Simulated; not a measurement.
Reactions of `C[SiH2]BCl`.

Calculated with an electronic-structure code (gas phase, PBE0-D4/def2-TZVP geometries, no zero-point term in ΔE). CCSD(T)/CBS is the MP2 limit (def2-TZVPP, def2-QZVPP) plus CCSD(T) − MP2 in def2-TZVPP, frozen cores. This one scheme is used for every species. DFT in def2-TZVPP. For Se outer-core shells are correlated without core-valence functions, which leaves a few kJ/mol of doubt a bond. Scalar relativity is left out up to krypton. One conformer a species, not always the lowest. Close contacts that the SMILES don't draw, and that count in the energies: O···B 1.66 Å in `BC(O)O`.

| reaction | r2SCAN-D4 (eV) | HF/CBS(def2) (eV) | ωB97X-V (eV) | ωB97M-V (eV) |
| --- | --- | --- | --- | --- |
| `C[SiH2]BCl` + H₂S → `SBCl` + `C[SiH3]` | -1.12 | -1.09 | -1.06 | -1.10 |
| `C[SiH2]BCl` + CH₃OH → `OCBCl` + `C[SiH3]` | -0.34 | -0.32 | -0.32 | -0.37 |
| `C[SiH2]BCl` + `O=C[SeH]` → `C[SiH2][Se]C=O` + `BCl` | -0.84 | -0.88 | -0.82 | -0.86 |
| `C[SiH2]BCl` + `B[SeH]` → `B[Se][SiH2]C` + `BCl` | -0.78 | -0.88 | -0.79 | -0.83 |
| `C[SiH2]BCl` + `O[CH2][ZnH]` → `CO[CH2][ZnH]` + `[SiH3]BCl` | 0.74 | 0.55 | 0.66 | 0.72 |
| `C[SiH2]BCl` + `OC1=CC1` → `COC1=CC1` + `[SiH3]BCl` | 0.83 | 0.68 | 0.78 | 0.83 |
| `C[SiH2]BCl` + `BC(O)O` → `BBCl` + `C[SiH2]C(O)O` | 0.19 | -0.28 | 0.08 | 0.12 |
| `C[SiH2]BCl` + H–F → `C[SiH2]F` + `BCl` | -1.61 | -1.99 | -1.64 | -1.67 |
| `C[SiH2]BCl` + `N=C=O` → `O=C=NBCl` + `C[SiH3]` | -1.35 | -1.53 | -1.32 | -1.37 |
| `C[SiH2]BCl` + `OCC(F)(F)F` → `FC(F)(F)COBCl` + `C[SiH3]` | -1.62 | -1.77 | -1.61 | -1.66 |

(1) Give the CCSD(T)/CBS values in the same order. (An estimate is asked.)

Largest T1 diagnostic: 0.018, for `N=C=O`.

## Answers

(1) Computed: -1.06, -0.29, -0.88, -0.84, 0.73, 0.84, 0.10, -1.59, -1.31, -1.60 eV.

Wall times of runs on species here (2 to 13 atoms): PBE0-D4/def2-TZVPP single point (25 runs), 0.15 to 5.5 s each on 2 to 4 threads, plus one NVIDIA H100 GPU for one of the runs; PBE0-D4/def2-TZVP vibrational analysis (20 runs), 1.2 to 99 s each on 2 to 4 threads. They ran on various AMD EPYC, Arm Neoverse and Intel Xeon processors (where recorded). Some hosts and some GPUs were shared, and the program was a development build.
